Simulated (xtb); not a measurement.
Intended: C3H9SeSi (SMILES C[Si](C)(C)[Se]), doublet, geometry from GFN2-xTB, atoms displaced at random by about 0.06 Å a coordinate, GFN2-xTB (xtb).

Here is a job for xtb.
```
$ xtb mol.xyz --gfn 2 --chrg 0 --uhf 1 --opt --alpb dso --json

# file mol.xyz
14

C     -0.74253126     1.34009519    -1.58442501
Si    -0.09947443    -0.31132635    -0.96051728
C      1.42453414    -0.99135581    -1.66273396
C     -1.64426689    -1.54989637    -0.67661231
Se     0.34695409     0.43019903     1.46497173
H     -1.06310529     1.23086981    -2.74482440
H     -1.57829186     1.80781337    -1.07603416
H     -0.12126637     2.08095630    -1.77603188
H      1.66855139    -1.87323011    -1.11817773
H      1.11160498    -1.28729475    -2.71880443
H      2.27462263    -0.11559751    -1.57494880
H     -1.77828017    -1.79659740    -1.61367243
H     -2.37998506    -1.11359121    -0.16687810
H     -1.27696372    -2.23902593    -0.22374256
```

What the program printed (banner, timings and long lists left out):

```
   ID    Z sym.   atoms
    1    6 C      1, 3, 4
    2   14 Si     2
    3   34 Se     5
    4    1 H      6-14

           -------------------------------------------------
          |                Calculation Setup                |
           -------------------------------------------------

########################################################################
[ERROR] Program stopped due to fatal error
-2- Could not setup defaults
-1- solv_model_loadInternalParam: solvent: 'dso' is not parametrized
########################################################################
```

Task: What went wrong, and how is it mended?

Result: The solvent name is misspelt. The program stops before any SCF cycle: `-1- solv_model_loadInternalParam: solvent: 'dso' is not parametrized`. Mend: a solvent from the ALPB list, or none as in the mended run.
```diff
-$ xtb mol.xyz --gfn 2 --chrg 0 --uhf 1 --opt --alpb dso --json
+$ xtb mol.xyz --gfn 2 --chrg 0 --uhf 1 --opt --json
```
The mended run converges to -15.90412 Eh.
